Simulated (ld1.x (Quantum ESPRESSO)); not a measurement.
**BLYP ultrasoft dataset for gold (Au), scalar-relativistic all-electron reference.**

Input for ld1.x (Quantum ESPRESSO) 7.5:

```
&input
   title='Au', zed=79., rel=1, dft='BLYP', iswitch=3,
   config='[Xe] 4f14 5d10 5f-2 6s1 6p0',
   nld=4, rlderiv=1.75, eminld=-10.0, emaxld=5.0, deld=0.04
 /
 &inputp
   pseudotype=3, tm=.true., lloc=-1, rcloc=1.00,
   nlcc=.true., rcore=0.30,
   which_augfun='PSQ', rmatch_augfun=0.30,
   file_pseudopw='Au.UPF', file_wfcaegen='ae.wfc', file_wfcncgen='nc.wfc', file_beta='beta', file_chi='chi', file_wfcusgen='us.wfc'
 /
8
5S  1  0   2.00   0.00  1.20  1.45  0.0
6S  2  0   1.00   0.00  1.20  1.45  0.0
5P  2  1   6.00   0.00  1.40  1.60  0.0
6P  3  1   0.00   0.00  1.40  1.60  0.0
5D  3  2  10.00   0.00  0.40  0.55  0.0
5D  3  2   0.00   0.40  0.40  0.55  0.0
5F  4  3  -2.00   0.10  1.15  1.55  0.0
5F  4  3  -2.00   1.85  1.15  1.55  0.0
 &test
   configts(1)='5s2 5p6 5d10 6s1 6p0'
 /
```

Command:

```bash
ld1.x < Au.in > Au.out
```

The program printed (shortened: banner, matrices, multipoles, cross overlaps and the repeated all-electron block are left out):

```
[... start of the log left out ...]
     s(4D/4D) =  1.000000  <r> =   0.4584  <r2> =    0.2428  r(max) =   0.4088
     s(4F/4F) =  1.000000  <r> =   0.4987  <r2> =    0.3016  r(max) =   0.3746
     s(5D/5D) =  1.000000  <r> =   1.6249  <r2> =    3.2124  r(max) =   1.2129
     s(6S/6S) =  1.000000  <r> =   2.8776  <r2> =    9.5782  r(max) =   2.3234
     s(6P/6P) =  1.000000  <r> =   5.1108  <r2> =   31.9497  r(max) =   3.6897

     ------------------------ End of All-electron run ------------------------

     --------------------- Generating US pseudopotential ---------------------

      Generating local potential from pseudized AE potential:
      Matching radius rcloc =   1.0000

      Local pseudo, rcloc= 1.006 Estimated cut-off energy=    24.88 Ry

      Computing core charge for nlcc:

       r > 0.30 : true rho core
       r < 0.30 : rho core = a sin(br)/r    a= 253.21  b=   5.76

      Integrated core pseudo-charge :  37.35
      Wfc-us  5S rcutus= 1.463  Estimated cut-off energy=    25.89 Ry
      Wfc-us  6S rcutus= 1.463  Estimated cut-off energy=    51.64 Ry
      Wfc-us  5P rcutus= 1.617  Estimated cut-off energy=    32.60 Ry
      Wfc-us  6P rcutus= 1.617  Estimated cut-off energy=    58.99 Ry
      Wfc-us  5D rcutus= 0.552  Estimated cut-off energy=   527.45 Ry
      Wfc-us  5D rcutus= 0.552  Estimated cut-off energy=   535.50 Ry
      Wfc-us  5F rcutus= 1.538  Estimated cut-off energy=    59.66 Ry
      Wfc-us  5F rcutus= 1.538  Estimated cut-off energy=    61.35 Ry

 %%%%%%%%%%%%%%%%%%%%%%%%%%%%%%%%%%%%%%%%%%%%%%%%%%%%%%%%%%%%%%%%%%%%%%%%%%%%%%
     Error in routine find_q (1):
     too many iterations
 %%%%%%%%%%%%%%%%%%%%%%%%%%%%%%%%%%%%%%%%%%%%%%%%%%%%%%%%%%%%%%%%%%%%%%%%%%%%%%

     stopping ...
```

The run stopped because no Bessel wave vectors were found that match the logarithmic derivative at the chosen radius.

The run took about 0.87 s on one core of a shared server CPU.
